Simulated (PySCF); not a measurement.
NICS in isomers of C4H9N3Si.

Probes without a nucleus sit at each ring's centroid and 1 Å off its mean plane on both sides; NICS is minus the shielding there, NICSzz its component along the normal. Level: GIAO PBE0/pcSseg-1 (PySCF, non-relativistic, gas phase) on the GFN2-xTB geometries, one conformer each. Atom numbers follow the mapped SMILES.

Question: Order these rings by mean NICS(1)zz, lowest (most negative) first (ppm).
A. ring C3–C4–N5–N6–N8 in `[CH3:1][CH2:2][c:3]1[cH:4][n:5][n:6]([SiH3:7])[n:8]1`
B. ring N4–C5–C6–N7–N8 in `[CH3:1][SiH:2]([CH3:3])[n:4]1[cH:5][cH:6][n:7][n:8]1`
C. ring C2–N3–N4–N6–C7 in `[CH3:1][c:2]1[n:3][n:4]([CH3:5])[n:6][c:7]1[SiH3:8]`

Answer: B (-35.2), A (-33.5), C (-32.1).

```tsv
SMILES	ring	NICS(0)	NICS(1)	NICS(1)zz	HOMA	rms pucker (Å)	ring atoms with four or more neighbours
C[SiH](C)n1ccnn1	5-membered ring with 3 N; formal bonds all aromatic	-13.1	-13.7	-35.2	0.92	0.00	0
CCc1cnn([SiH3])n1	5-membered ring with 3 N; formal bonds all aromatic	-12.8	-13.4	-33.5	0.95	0.00	0
Cc1nn(C)nc1[SiH3]	5-membered ring with 3 N; formal bonds all aromatic	-12.3	-13.2	-32.1	0.97	0.00	0
```

NICS(0) gives the same order. The isotropic NICS(1) gives the same order. HOMA uses Krygowski's 1993 parameters. NICS(1) and NICS(1)zz are means over the two faces.

Timing: 3 timed runs behind this (PBE0/pcSseg-1 NMR shielding; inputs of 17 atoms) needed 31 to 78 s of wall time each, on one thread of Arm Neoverse V2 (where recorded). Some hosts were shared, so the times are rough.
